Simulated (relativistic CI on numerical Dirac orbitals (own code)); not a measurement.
# Slater and spin-orbit integrals, Th LXXXIII

Computed by Dirac-Coulomb-Breit CI, orbitals from a KLI potential per configuration, model QED, unscaled Slater integrals (own radial code, finite nucleus).

Slater integrals F^k, G^k are unscaled and averaged over j, outside the closed core 1s2; ζ comes from projecting the Hamiltonian with its Breit term on Σ l·s of the shell.

- 2s2.2p4: F^2(2p,2p) = 1.7549e+06, ζ(2p) = 1.911e+07 cm⁻¹; <r>(2p) = 0.05251, <r^2>(2p) = 0.0034 (bohr units).
- 2s.2p5: G^1(2s,2p) = 1.9471e+06, ζ(2p) = 1.9088e+07 cm⁻¹; <r>(2s) = 0.05721, <r^2>(2s) = 0.003936, <r>(2p) = 0.05255, <r^2>(2p) = 0.003405 (bohr units).
- 2s2.2p3.3s: F^2(2p,2p) = 1.7627e+06, ζ(2p) = 1.929e+07, G^1(2p,3s) = 198780 cm⁻¹; <r>(2p) = 0.05229, <r^2>(2p) = 0.003371, <r>(3s) = 0.1373, <r^2>(3s) = 0.02166 (bohr units).

Averages of the first 10 configurations, taken without configuration mixing, which lowers the lowest level and can move excited configurations by several eV; other configurations of the list can lie among them:

| Configuration | Parity | States | Average energy above the lowest level (eV) |
| --- | --- | --- | --- |
| 2s2.2p4 | even | 15 | 2379.7 |
| 2s.2p5 | odd | 12 | 5334.7 |
| 2p6 | even | 1 | 8370.4 |
| 2s2.2p3.3s | odd | 40 | 16317.8 |
| 2s2.2p3.3p | even | 120 | 17174.6 |
| 2p5.3s | odd | 12 | 22229.1 |
| 2s2.2p3.3d | odd | 200 | 17815.1 |
| 2p5.3p | even | 36 | 23068.4 |
| 2p5.3d | odd | 60 | 23709.6 |
| 2s.2p4.3s | even | 60 | 19232.9 |

Run time: the run behind this took 1 s of wall time on one thread (processor not recorded).
